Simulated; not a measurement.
Reaction (substitution at a C–C bond): `C/C(O)=N\[SiH3]` + `C=C(O)C=N` → `C=C(C=N)OC` + `O/C=N/[SiH3]`

Program: an electronic-structure code. Geometries: PBE0-D4/def2-TZVP. ΔE: electronic, gas phase. CCSD(T)/CBS adds triple-zeta CCSD(T) − MP2 to the extrapolated MP2 energy (def2 sets, frozen cores). Double bonds are as drawn, so ΔE can hold a change between cis and trans. Functionals use def2-TZVPP. B3LYP here is the variant with VWN-RPA as its local correlation; programs differ in this. Each species was taken in one conformer, which may not be the lowest.

`C/C(O)=N\[SiH3]`:

Z-matrix (Å, degrees):
```
C
C 1 1.495
H 1 1.092 2 109.6
H 1 1.092 2 109.5 3 117.2
H 1 1.087 2 111.3 3 -121.4
O 2 1.347 1 110.4 3 -58.4
N 2 1.259 1 129.5 3 121.6
H 6 0.968 2 105.9 1 -180.0
Si 7 1.715 2 132.4 1 0.0
H 9 1.495 7 114.7 2 0.1
H 9 1.485 7 108.6 2 -120.9
H 9 1.485 7 108.5 2 121.0
```

`C=C(O)C=N`:

Z-matrix (Å, degrees):
```
C
C 1 1.335
H 1 1.081 2 119.4
H 1 1.082 2 121.7 3 -180.0
O 2 1.340 1 123.8 3 -180.0
C 2 1.465 1 121.6 3 0.0
H 5 0.976 2 105.3 1 -180.0
N 6 1.268 2 117.7 1 180.0
H 6 1.093 2 117.1 1 -0.0
H 8 1.016 6 113.1 2 -180.0
```

`C=C(C=N)OC`:

```xyz
13

C     1.553    0.904    0.416
C     0.648    0.076   -0.096
C     0.748   -1.385    0.053
N     0.006   -2.241   -0.511
O    -0.400    0.528   -0.846
C    -1.591    0.737   -0.102
H     1.481    1.975    0.274
H     2.395    0.512    0.972
H     1.551   -1.736    0.706
H    -0.677   -1.760   -1.102
H    -2.364    1.010   -0.818
H    -1.458    1.550    0.620
H    -1.894   -0.169    0.433
```

`O/C=N/[SiH3]`:

Z-matrix (Å, degrees):
```
Si
N 1 1.727
H 1 1.484 2 109.0
H 1 1.484 2 109.0 3 118.7
H 1 1.494 2 112.0 3 -120.6
C 2 1.255 1 124.9 3 120.6
O 6 1.335 2 123.3 1 -180.0
H 6 1.096 2 126.9 1 -0.0
H 7 0.969 6 106.6 2 -0.0
```

(1) Is it downhill or uphill in electronic energy at CCSD(T)/CBS, and by how much? (Best estimate.)

(2) What do these levels give: r2SCAN-D4, PBE0-D4, B3LYP-D4, PBE, B3LYP, MP2/def2-TZVPP? (An estimate is asked.)

Largest T1 diagnostic among the species: 0.014.

Results:

(1) The calculation gave: Uphill: ΔE = +24.1 kcal/mol.

(2) The program gave: r2SCAN-D4 26.1, PBE0-D4 26.0, B3LYP-D4 23.7, PBE 26.0, B3LYP 23.6, MP2/def2-TZVPP 24.5 kcal/mol.

In def2-TZVPP, CCSD(T) changes the Hartree–Fock value by +2.5 kcal/mol (the triples alone add +0.3 kcal/mol) and MP2 changes it by +4.0 kcal/mol.

Wall-clock times of runs on species here (9 to 13 atoms): PBE0-D4/def2-TZVPP single point (4 runs), 2.9 to 3.3 s each; B3LYP-D4/def2-TZVPP single point (4 runs), 4.8 to 6 s each; r2SCAN-D4/def2-TZVPP single point (4 runs), 5.5 to 6.5 s each; PBE0-D4/def2-TZVP relaxation (4 runs), 27 s to 2.1 min each; PBE0-D4/def2-TZVP vibrational analysis (3 runs), 2.1 to 3.8 min each; CCSD(T)/def2-TZVPP single point (4 runs), 84 s to 6.1 min each. They ran on 2 to 4 threads of Arm Neoverse V1 or Arm Neoverse V2. The hosts were shared, and the program was a development build.
